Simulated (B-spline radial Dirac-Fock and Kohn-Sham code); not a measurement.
## 1s emission of Cf⁶⁺

System: californium as Cf⁶⁺, 1s2 2s2 2p6 3s2 3p6 3d10 4s2 4p6 4d10 4f14 5s2 5p6 5d10 5f6 6s2 6p6.

The computed values come from a radial atomic solver: a relativistic independent-particle model: LDA orbitals of the hole state, radiative multipoles to third order, Auger rates from the Coulomb interaction with a continuum orbital, Dirac-Fock energies.

```
 line  multipole  energy (eV)  width (meV)  share (%)
 K-L1         M1     108914.0          218      0.186
  Kα2         E1     109826.1        35400       30.3
  Kα1         E1     115027.9        54900       47.0
 K-M1         M1     128163.6         70.4     0.0602
  Kβ3         E1     128577.8         6320       5.41
  Kβ1         E1     129806.0        12700       10.8
Kβ5''         E2     130446.2          257      0.220
 Kβ5'         E2     130683.0          282      0.241
 K-N1         M1     133111.6         21.1     0.0180
Kβ2''         E1     133302.6         1610       1.38
 Kβ2'         E1     133635.9         3380       2.89
 K-N4         E2     133936.9         79.3     0.0678
 K-N5         E2     133996.7         87.5     0.0748
 K-O2         E1     134592.6          416      0.356
 K-O3         E1     134676.8          876      0.749
 K-O4         E2     134797.3         18.5     0.0159
 K-O5         E2     134810.2         20.3     0.0174
 K-P2         E1     134916.0         88.5     0.0757
 K-P3         E1     134933.7          183      0.156
```

The listed lines hold 100.0 % of the radiative rate. The radiative width is 117 eV in the length form and 120 eV in the velocity form; the two differ because the transition energies are not eigenvalue differences of the potential that gave the orbitals. Kα2/Kα1 is 0.644 and Kβ/Kα is 0.292.
